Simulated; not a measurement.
`CB(O)[SiH2]O` + `C=[CH][GeH2][OH]` → `O[SiH2]/C=[CH]\[GeH2][OH]` + `CBO`  (formal exchange of groups at the Si–B bond)

Computed with an electronic-structure code on PBE0-D4/def2-TZVP structures; ΔE is electronic, products minus reactants. CBS: MP2 limit from def2 TZ/QZ plus the TZ coupled-cluster correction, frozen cores. DFT in def2-TZVPP. B3LYP here is the variant with VWN-RPA as its local correlation; programs differ in this. For Ge outer-core shells are correlated without core-valence functions, which leaves a few kJ/mol of doubt a bond. Scalar relativity is left out up to krypton. One conformer a species, not always the lowest.

```
             level  ΔE (kJ/mol)  difference from CCSD(T)/CBS
            PBE-D4        -14.7                         10.4
         r2SCAN-D4        -22.6                          2.5
           PBE0-D4        -18.7                          6.4
          B3LYP-D4        -24.6                          0.5
           ωB97X-V        -22.0                          3.1
           ωB97M-V        -27.0                         -1.9
              PBE0        -15.7                          9.4
             B3LYP        -19.1                          6.0
     HF/def2-TZVPP        -28.8                         -3.7
    MP2/def2-TZVPP        -30.2                         -5.1
SCS-MP2/def2-TZVPP        -29.1                         -4.0
   CCSD/def2-TZVPP        -24.3                          0.8
    MP2/def2-QZVPP        -31.0                         -5.9
SCS-MP2/def2-QZVPP        -29.9                         -4.8
      HF/CBS(def2)        -29.4                         -4.3
    CCSD/CBS(def2)        -25.4                         -0.3
       CCSD(T)/CBS        -25.1                            0
```

Largest T1 diagnostic among the species: 0.013.

From PBE to PBE0 (25 % exact exchange), in def2-TZVPP and without D4, ΔE moves by −4.4 kJ/mol. The D4 term adds −5.5 kJ/mol with B3LYP and −3.0 kJ/mol with PBE0; it sums over pairs of atoms, weighted by their polarisabilities, and B3LYP, whose exchange is more repulsive, gets the larger term.

CCSD(T)/CBS has its own doubt, a few kJ/mol and more with outer-core shells, so smaller differences from it don't rank the levels.

Wall times of runs on species here (8 to 14 atoms): PBE-D4/def2-TZVPP single point (4 runs), 1.3 to 3 s each on 2 to 4 threads, plus one NVIDIA H100 GPU for one of the runs; r2SCAN-D4/def2-TZVPP single point (4 runs), 2 to 5.5 s each on 2 to 4 threads, plus one NVIDIA H100 GPU for one of the runs; MP2/def2-QZVPP single point (4 runs), 4.9 to 26 s each on 2 to 4 threads, plus one NVIDIA H100 GPU for one of the runs; PBE0-D4/def2-TZVP vibrational analysis (2 runs), 39 s to 2.8 min each on 2 to 4 threads. They ran on various AMD EPYC and Arm Neoverse processors (where recorded). Some hosts and some GPUs were shared with other jobs. The program was a development build.
